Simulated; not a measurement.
## Nudged elastic band run: BClFH₃O

Input:

```yaml
crystal:
  periodic: [false, false, false]
  atoms:
    - { symbol: B, position_ang: [0.051654, -0.084627, 0.157377] }
    - { symbol: Cl, position_ang: [-0.067842, 0.560668, 1.87706] }
    - { symbol: H, position_ang: [1.063893, 0.204227, -0.43078] }
    - { symbol: F, position_ang: [-1.116735, -0.030169, -0.535506] }
    - { symbol: O, position_ang: [0.166671, -1.745381, 0.455791] }
    - { symbol: H, position_ang: [-0.645008, -2.122331, 0.077929] }
    - { symbol: H, position_ang: [0.084266, -1.811987, 1.423829] }
basis:
  gaussian: { orbitals: def2-SVP }
hamiltonian:
  xc: pbe0
  dispersion: d4
neb:
  order_check: false
  images: 9
  f_tol: 0.05
  max_iterations: 60
  final_atoms:
    - { symbol: B, position_ang: [-0.12729535, -0.3735603, -0.62493142] }
    - { symbol: Cl, position_ang: [0.7022995, -0.45634118, 3.28089661] }
    - { symbol: H, position_ang: [0.48245499, 0.63608118, -0.40061404] }
    - { symbol: F, position_ang: [-0.60102857, -0.62813894, -1.83567666] }
    - { symbol: O, position_ang: [-0.33497872, -1.2679315, 0.36773687] }
    - { symbol: H, position_ang: [-0.83491603, -2.04774302, 0.09299182] }
    - { symbol: H, position_ang: [0.25036319, -0.89196623, 2.14529682] }
  initial_path:
    images:
      - { positions_ang: [[0.051654, -0.084627, 0.157377], [-0.067842, 0.560668, 1.87706], [1.063893, 0.204227, -0.43078], [-1.116735, -0.030169, -0.535506], [0.166671, -1.745381, 0.455791], [-0.645008, -2.122331, 0.077929], [0.084266, -1.811987, 1.423829]] }
      - { positions_ang: [[0.04179896, -0.0682413, 0.12508414], [-0.05447111, 0.45057805, 1.94282248], [1.0578706, 0.16165463, -0.46412247], [-1.12133025, -0.02490091, -0.56157129], [0.1471717, -1.72048187, 0.47356925], [-0.61156335, -2.13941905, 0.04855682], [0.07742246, -1.68878956, 1.46136106]] }
      - { positions_ang: [[0.03194392, -0.0518556, 0.09279129], [-0.04110023, 0.34048811, 2.00858496], [1.0518482, 0.11908225, -0.49746493], [-1.1259255, -0.01963282, -0.58763658], [0.1276724, -1.69558273, 0.49134751], [-0.57811871, -2.15650709, 0.01918464], [0.07057891, -1.56559212, 1.49889311]] }
      - { positions_ang: [[0.02208889, -0.0354699, 0.06049843], [-0.02772934, 0.23039816, 2.07434744], [1.0458258, 0.07650988, -0.5308074], [-1.13052074, -0.01436473, -0.61370186], [0.10817309, -1.6706836, 0.50912576], [-0.54467406, -2.17359514, -0.01018754], [0.06373537, -1.44239468, 1.53642517]] }
      - { positions_ang: [[0.01223385, -0.0190842, 0.02820557], [-0.01435846, 0.12030822, 2.14010992], [1.0398034, 0.0339375, -0.56414986], [-1.13511599, -0.00909663, -0.63976715], [0.08867379, -1.64578447, 0.52690402], [-0.51122942, -2.19068318, -0.03955973], [0.05689183, -1.31919724, 1.57395722]] }
      - { positions_ang: [[0.00237881, -0.0026985, -0.00408728], [-0.00098757, 0.01021827, 2.20587241], [1.03378099, -0.00863487, -0.59749233], [-1.13971124, -0.00382854, -0.66583244], [0.06917449, -1.62088533, 0.54468227], [-0.47778477, -2.20777123, -0.06893191], [0.05004828, -1.1959998, 1.61148928]] }
      - { positions_ang: [[-0.02355602, -0.07687086, -0.12825611], [0.13966984, -0.08309362, 2.42087725], [0.92351579, 0.12030834, -0.55811667], [-1.03197471, -0.12869062, -0.89980128], [-0.01165615, -1.55029457, 0.50929319], [-0.54921102, -2.17576559, -0.03654716], [0.09011126, -1.13519309, 1.71825078]] }
      - { positions_ang: [[-0.04949085, -0.15104322, -0.25242494], [0.28032726, -0.17640551, 2.63588209], [0.81325059, 0.24925155, -0.51874101], [-0.92423817, -0.2535527, -1.13377013], [-0.09248679, -1.4797038, 0.47390411], [-0.62063728, -2.14375994, -0.00416242], [0.13017425, -1.07438637, 1.82501229]] }
      - { positions_ang: [[-0.07542569, -0.22521558, -0.37659377], [0.42098467, -0.2697174, 2.85088693], [0.70298539, 0.37819476, -0.47936535], [-0.81650164, -0.37841478, -1.36773897], [-0.17331743, -1.40911304, 0.43851503], [-0.69206353, -2.1117543, 0.02822233], [0.17023723, -1.01357966, 1.9317738]] }
      - { positions_ang: [[-0.10136052, -0.29938794, -0.50076259], [0.56164208, -0.36302929, 3.06589177], [0.59272019, 0.50713797, -0.4399897], [-0.70876511, -0.50327686, -1.60170782], [-0.25414807, -1.33852227, 0.40312595], [-0.76348978, -2.07974866, 0.06060707], [0.21030021, -0.95277294, 2.03853531]] }
      - { positions_ang: [[-0.12729535, -0.3735603, -0.62493142], [0.7022995, -0.45634118, 3.28089661], [0.48245499, 0.63608118, -0.40061404], [-0.60102857, -0.62813894, -1.83567666], [-0.33497872, -1.2679315, 0.36773687], [-0.83491603, -2.04774302, 0.09299182], [0.25036319, -0.89196623, 2.14529682]] }
```

Run as:

```bash
$ dft run input.yaml --threads 1 --pin off --max-ram 2048MiB --backend cpu --events-out ev --progress --plain --runs-dir out
```

Output, in part (warnings, iteration lines, the closing report on the highest movable image, with atoms numbered from 0):

```
NEB end point (image 0): max|allowed force component| = 2.007e-2 eV/Å (the criterion of neb.relax_end_points is 1.000e-2)
NEB end point (image 10): max|allowed force component| = 1.583e-2 eV/Å (the criterion of neb.relax_end_points is 1.000e-2)
NEB iter   1: max|band force component| = 9.020e0 eV/Å  barrier→ = 2.7034 eV  barrier← = 2.8659 eV  Δτ_max = 0.1925 Å  (274 SCF iters)
NEB iter   2: max|band force component| = 3.996e0 eV/Å  barrier→ = 1.2738 eV  barrier← = 1.4363 eV  Δτ_max = 0.1954 Å  (280 SCF iters)
NEB iter   3: max|band force component| = 3.409e0 eV/Å  barrier→ = 0.9532 eV  barrier← = 1.1157 eV  Δτ_max = 0.1015 Å  (288 SCF iters)
NEB iter   4: max|band force component| = 1.311e0 eV/Å  barrier→ = 0.9135 eV  barrier← = 1.0760 eV  Δτ_max = 0.1971 Å  (255 SCF iters)
NEB iter   5: max|band force component| = 1.700e0 eV/Å  barrier→ = 0.9255 eV  barrier← = 1.0880 eV  Δτ_max = 0.0859 Å  (265 SCF iters)
NEB iter   6: max|band force component| = 1.226e0 eV/Å  barrier→ = 0.8346 eV  barrier← = 0.9971 eV  Δτ_max = 0.0994 Å  (266 SCF iters)
NEB iter   7: max|band force component| = 1.034e0 eV/Å  barrier→ = 0.6444 eV  barrier← = 0.8069 eV  Δτ_max = 0.1000 Å  (259 SCF iters)
NEB iter   8: max|band force component| = 1.174e0 eV/Å  barrier→ = 0.5925 eV  barrier← = 0.7550 eV  Δτ_max = 0.0500 Å  (261 SCF iters)
NEB iter   9: max|band force component| = 8.639e-1 eV/Å  barrier→ = 0.5904 eV  barrier← = 0.7529 eV  Δτ_max = 0.0501 Å  (265 SCF iters)
NEB iter  10: max|band force component| = 5.046e-1 eV/Å  barrier→ = 0.5994 eV  barrier← = 0.7619 eV  Δτ_max = 0.0498 Å  (257 SCF iters)
NEB iter  11: max|band force component| = 3.656e-1 eV/Å  barrier→ = 0.6122 eV  barrier← = 0.7747 eV  CI = image 2  Δτ_max = 0.0504 Å  (262 SCF iters)
NEB iter  12: max|band force component| = 2.626e-1 eV/Å  barrier→ = 0.6506 eV  barrier← = 0.8130 eV  CI = image 2  Δτ_max = 0.0291 Å  (259 SCF iters)
NEB iter  13: max|band force component| = 2.210e-1 eV/Å  barrier→ = 0.6480 eV  barrier← = 0.8105 eV  CI = image 2  Δτ_max = 0.0121 Å  (251 SCF iters)
NEB iter  14: max|band force component| = 5.610e-2 eV/Å  barrier→ = 0.6467 eV  barrier← = 0.8092 eV  CI = image 2  Δτ_max = 0.0107 Å  (226 SCF iters)
NEB iter  15: max|band force component| = 4.812e-2 eV/Å  barrier→ = 0.6455 eV  barrier← = 0.8080 eV  CI = image 2  Δτ_max = 0.0000 Å  (443 SCF iters)
Total energy: -17996.07476963 eV, -661.3435496064 hartree
Atom 0 at     0.053138    -0.302900    -0.079068 Å, force    -0.000235    -0.000128     0.009390 eV/Å
Atom 1 at    -0.057780     0.147834     2.127107 Å, force     0.006917    -0.021413    -0.005849 eV/Å
Atom 2 at     1.064637     0.247819    -0.406192 Å, force     0.008420     0.001665    -0.013166 eV/Å
Atom 3 at    -1.119981    -0.011072    -0.627977 Å, force    -0.014007     0.021383    -0.002612 eV/Å
Atom 4 at     0.162224    -1.717136     0.339490 Å, force    -0.016890    -0.034819    -0.005784 eV/Å
Atom 5 at    -0.684420    -2.164646     0.187525 Å, force     0.019579    -0.021450    -0.026727 eV/Å
Atom 6 at     0.119081    -1.229499     1.484815 Å, force    -0.003784     0.054762     0.044748 eV/Å
Dipole moment:    -0.117208    -0.547827    -0.151188 e Å
```

The run converged. A vibrational analysis at the climbing image gives one clearly imaginary mode, 977i cm⁻¹: a first-order saddle point. The orbitals stay closed-shell, which can raise the energy where a bond breaks towards radicals; this wasn't checked here.

Final band (atoms are numbered from 1 in the order of the input):

| image | path coordinate (Å) | energy (kcal/mol) | B1–Cl2 (Å) | O5–H7 (Å) | Cl2–H7 (Å) |
| --- | --- | --- | --- | --- | --- |
| 0 | 0.00 | 0.0 | 1.84 | 0.97 | 2.42 |
| 1 | 0.44 | 4.2 | 1.95 | 1.01 | 1.92 |
| 2 | 0.88 | 14.9 | 2.25 | 1.25 | 1.53 |
| 3 | 1.27 | 5.0 | 2.58 | 1.63 | 1.34 |
| 4 | 1.66 | -1.3 | 2.96 | 1.92 | 1.30 |
| 5 | 2.05 | -2.8 | 3.29 | 2.06 | 1.29 |
| 6 | 2.44 | -3.2 | 3.52 | 2.02 | 1.29 |
| 7 | 2.83 | -3.5 | 3.70 | 1.96 | 1.30 |
| 8 | 3.22 | -3.6 | 3.85 | 1.93 | 1.30 |
| 9 | 3.61 | -3.7 | 3.94 | 1.91 | 1.30 |
| 10 | 4.00 | -3.7 | 3.99 | 1.91 | 1.30 |

Run time: 4.8 min on 1 thread of AMD EPYC 7R43 64-Core Processor (Zen 3) (shared host), peak memory 0.18 GiB.
